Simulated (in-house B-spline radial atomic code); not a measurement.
Radial electron density of U III (U2+), [Rn] 5f4. Method: scalar-relativistic (X2C) HSE06, spin-polarised, spherical fractional occupations, Fermi nucleus of rms radius 5.8571 fm. Calculated with a B-spline radial code for spherical atoms.

Caution: exact exchange at fractional occupations of open shells leaves self-interaction of up to several eV.

One-electron X2C: radii and densities carry no picture-change correction, so inner-shell <1/r> comes out high (for 1s by about 2 % at Z = 33, 5 % at 54, 10 % at 75, 30 % at 118) and <r> low.

Columns: r (bohr), 4πr²n(r) (electrons per bohr), bar.

```
0.000217    6.306 ##
0.000271    8.343 ##
0.000337    10.89 ###
0.000419    14.12 ###
0.000522    18.25 ####
 0.00065    23.42 ######
0.000809    29.84 #######
 0.00101    37.86 #########
 0.00125    47.17 ###########
 0.00156    58.63 ##############
 0.00194    71.64 #################
 0.00242     86.3 #####################
 0.00301    101.6 #########################
 0.00375    116.7 ############################
 0.00467    129.8 ################################
 0.00582    138.9 ##################################
 0.00724    142.3 ###################################
 0.00901      139 ##################################
  0.0112    130.2 ################################
   0.014    120.1 #############################
  0.0174      116 ############################
  0.0217    124.2 ##############################
   0.027    145.5 ###################################
  0.0336      170 #########################################
  0.0418      181 ############################################
   0.052      169 #########################################
  0.0648      147 ####################################
  0.0806    143.5 ###################################
     0.1    163.5 ########################################
   0.125    172.2 ##########################################
   0.156    141.2 ##################################
   0.194    107.9 ##########################
   0.241    112.9 ###########################
     0.3    124.7 ##############################
   0.374    97.95 ########################
   0.465    58.03 ##############
   0.579    41.35 ##########
   0.721    37.01 #########
   0.898     27.2 #######
    1.12    17.01 ####
    1.39    11.82 ###
    1.73    8.255 ##
    2.16    4.522 #
    2.69    1.766 
    3.34     0.49 
    4.16  0.09732 
    5.18  0.01501 
    6.45 0.001738
```

On this grid the curve has 4 maxima, near 0.00724, 0.0418, 0.125, 0.3 bohr.

The 6p up radial function P(r) = rR(r), positive near the nucleus:

```json
{"r (bohr)": "0.000419", "P": "0.001001"}
{"r (bohr)": "0.00065", "P": "0.00179"}
{"r (bohr)": "0.00101", "P": "0.003256"}
{"r (bohr)": "0.00156", "P": "0.005963"}
{"r (bohr)": "0.00242", "P": "0.0111"}
{"r (bohr)": "0.00375", "P": "0.02064"}
{"r (bohr)": "0.00582", "P": "0.03792"}
{"r (bohr)": "0.00901", "P": "0.0668"}
{"r (bohr)": "0.014", "P": "0.1093"}
{"r (bohr)": "0.0217", "P": "0.1535"}
{"r (bohr)": "0.0336", "P": "0.1581"}
{"r (bohr)": "0.052", "P": "0.05556"}
{"r (bohr)": "0.0806", "P": "-0.1471"}
{"r (bohr)": "0.125", "P": "-0.1984"}
{"r (bohr)": "0.194", "P": "0.1311"}
{"r (bohr)": "0.3", "P": "0.2795"}
{"r (bohr)": "0.465", "P": "-0.2616"}
{"r (bohr)": "0.721", "P": "-0.3598"}
{"r (bohr)": "1.12", "P": "0.4977"}
{"r (bohr)": "1.73", "P": "0.8687"}
{"r (bohr)": "2.69", "P": "0.4371"}
{"r (bohr)": "4.16", "P": "0.0783"}
{"r (bohr)": "6.45", "P": "0.003437"}
```

Timing: the run behind this took 3.9 s of wall time on one thread (processor not recorded).
